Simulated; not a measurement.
Au4+, configuration [Kr] 4d10 4f14 5s2 5p4 5d9 (not the ground configuration). Calculated with a radial shooting solver on a logarithmic mesh with Libxc functionals: Dirac Kohn-Sham, LDA (Slater exchange, VWN5 correlation), spin-unpolarised, spherical densities, finite nucleus; open shells are shared between the two j in proportion to 2j + 1; Fermi nuclear charge, rms radius 5.4371 fm.

Normalised radial functions P(r) = r R(r) (large component), r in bohr:

r	5s1/2	4f5/2	5d3/2
0.002254	0.1451	0.0000	0.0001
0.003444	0.1823	0.0000	0.0004
0.005263	0.2128	0.0000	0.0011
0.008042	0.2173	0.0001	0.0030
0.01219	0.1665	0.0003	0.0084
0.01863	0.0282	0.0014	0.0229
0.02846	-0.1842	0.0061	0.0586
0.04349	-0.3383	0.0242	0.1335
0.06593	-0.1941	0.0844	0.2477
0.1007	0.2837	0.2571	0.3309
0.154	0.4451	0.6284	0.1912
0.2352	-0.2813	1.1485	-0.2383
0.3566	-0.6646	1.4570	-0.4860
0.5449	0.4222	1.2288	-0.0170
0.8327	1.2581	0.6536	0.7568
1.272	0.7318	0.1981	0.9490
1.929	0.1469	0.0299	0.5470
2.947	0.0076	0.0015	0.1404
4.504	0.0001	0.0000	0.0115

5s1/2: eigenvalue -164.69 eV, 4 radial nodes at r = 0.0198, 0.0797, 0.207, 0.479 bohr, <r> = 0.915 bohr, 90 % of the charge inside 1.31 bohr. 4f5/2: eigenvalue -142.09 eV, 0 radial nodes, <r> = 0.493 bohr, 90 % of the charge inside 0.790 bohr. 5d3/2: eigenvalue -58.869 eV, 2 radial nodes at r = 0.190, 0.550 bohr, <r> = 1.33 bohr, 90 % of the charge inside 1.99 bohr.

Time and hardware: the calculation behind this needed 0.17 s of wall time on one thread (processor not recorded).
